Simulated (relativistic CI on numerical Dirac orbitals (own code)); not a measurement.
## Slater and spin-orbit integrals, Es87+

Calculated at this level of theory: Dirac-Coulomb-Breit CI, KLI orbitals optimised for each configuration, model QED, unscaled Slater integrals (own radial code, finite nucleus).

Slater integrals F^k, G^k are unscaled and averaged over j, outside the closed core [Ne]; ζ comes from projecting the Hamiltonian with its Breit term on Σ l·s of the shell.

- 3s 3p: G^1(3s,3p) = 993500, ζ(3p) = 8.372e+06 cm⁻¹; <r>(3s) = 0.1225, <r^2>(3s) = 0.0173, <r>(3p) = 0.1242, <r^2>(3p) = 0.01804 (bohr units).
- 3p2: F^2(3p,3p) = 765310, ζ(3p) = 8.3734e+06 cm⁻¹; <r>(3p) = 0.1242, <r^2>(3p) = 0.01805 (bohr units).
- 3s 3d: G^2(3s,3d) = 663510, ζ(3d) = 1.0208e+06 cm⁻¹; <r>(3s) = 0.1225, <r^2>(3s) = 0.01731, <r>(3d) = 0.1123, <r^2>(3d) = 0.01455 (bohr units).

Averages of the first 10 configurations, taken without configuration mixing, which lowers the lowest level and can move excited configurations by several eV; other configurations of the list can lie among them:

```csv
Configuration,Parity,States,Average energy above the lowest level (eV)
3s2,even,1,4.6
3s 3p,odd,12,1288.4
3p2,even,15,2607.1
3s 3d,even,20,2292.2
3d2,even,45,4597.5
3p 3d,odd,60,3595.7
3p 4s,odd,12,8012.8
3s 4s,even,4,6703.2
3d 4s,even,20,8999.5
3s 4p,odd,12,7238.4
```

The calculation behind this took 1.5 s on one thread (processor not recorded).
